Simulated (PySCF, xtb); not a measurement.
CH3F2GaO, SMILES C[O][Ga]([F])[F].

GFN2-xTB in xtb at its own geometry gives an orbital gap of 3.02 eV and a dipole moment of 3.47 D.

Coordinates come from a ωB97X-D3(BJ)/def2-SVP optimisation. The values are those of a single conformer.

Task: What does PBE/def2-TZVP run with PySCF give? (Estimate from the structure and the level; the computed values follow.)

Result: gap 4.43 eV (levels -7.16 and -2.73 eV), dipole 2.15 D.
